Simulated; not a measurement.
Program: an electronic-structure code.

Input file:

```yaml
crystal:
  periodic: [false, false, false]
  atoms:
    - { symbol: C, position_ang: [2.3126, -1.1242, -0.4217] }
    - { symbol: C, position_ang: [0.9051, -0.5227, -0.0133] }
    - { symbol: C, position_ang: [0.2773, 0.36, -1.1255] }
    - { symbol: Al, position_ang: [-1.3955, 1.1092, -0.5737] }
    - { symbol: Si, position_ang: [-2.3781, 0.5679, 1.5264] }
    - { symbol: H, position_ang: [2.6745, -1.6958, 0.3804] }
    - { symbol: H, position_ang: [3.0042, -0.2495, -0.6308] }
    - { symbol: H, position_ang: [2.196, -1.6852, -1.3537] }
    - { symbol: H, position_ang: [1.0436, 0.0954, 0.9578] }
    - { symbol: H, position_ang: [0.2247, -1.3657, 0.2294] }
    - { symbol: H, position_ang: [0.1563, -0.2351, -2.0182] }
    - { symbol: H, position_ang: [1.0047, 1.2215, -1.3109] }
    - { symbol: H, position_ang: [-2.3238, 2.0723, -1.5876] }
    - { symbol: H, position_ang: [-1.4786, -0.2939, 2.2875] }
    - { symbol: H, position_ang: [-2.5833, 1.7985, 2.314] }
    - { symbol: H, position_ang: [-3.6626, -0.0751, 1.384] }
basis:
  gaussian: { orbitals: "6-31G*" }
hamiltonian:
  xc: r2scanh
neb:
  order_check: false
  images: 7
  f_tol: 0.05
  max_iterations: 8
  initial_path: idpp
  final_atoms:
    - { symbol: C, position_ang: [2.3126, -1.1242, -0.4217] }
    - { symbol: C, position_ang: [0.9051, -0.5227, -0.0133] }
    - { symbol: C, position_ang: [0.2773, 0.36, -1.1255] }
    - { symbol: Al, position_ang: [-1.3955, 1.1092, -0.5737] }
    - { symbol: Si, position_ang: [-3.39268, 0.77093, -1.82501] }
    - { symbol: H, position_ang: [2.6745, -1.6958, 0.3804] }
    - { symbol: H, position_ang: [3.0042, -0.2495, -0.6308] }
    - { symbol: H, position_ang: [2.196, -1.6852, -1.3537] }
    - { symbol: H, position_ang: [1.0436, 0.0954, 0.9578] }
    - { symbol: H, position_ang: [0.2247, -1.3657, 0.2294] }
    - { symbol: H, position_ang: [0.1563, -0.2351, -2.0182] }
    - { symbol: H, position_ang: [1.0047, 1.2215, -1.3109] }
    - { symbol: H, position_ang: [-1.52166, 2.15273, 0.73489] }
    - { symbol: H, position_ang: [-3.13058, -0.12947, -2.94378] }
    - { symbol: H, position_ang: [-4.41389, 0.13214, -0.97303] }
    - { symbol: H, position_ang: [-3.95045, 2.00806, -2.31702] }
  spring: -5.0
```

Command:

```bash
$ dft run input.yaml --threads 2 --pin off --max-ram 3072MiB --backend cpu --events-out ev --progress --plain --runs-dir out
```

Question: What happens when this is run?

Answer: The input was rejected before any iteration.

```
Error: invalid value for `neb.spring`: must be finite and > 0; got -5 eV/Å²
```

Run time: the r2SCANh/6-31G* path search behind this (16 atoms in its input) lasted 0.03 s of wall time on 2 threads of Arm Neoverse V1. The host was shared, so the time is rough. The program was a development build.
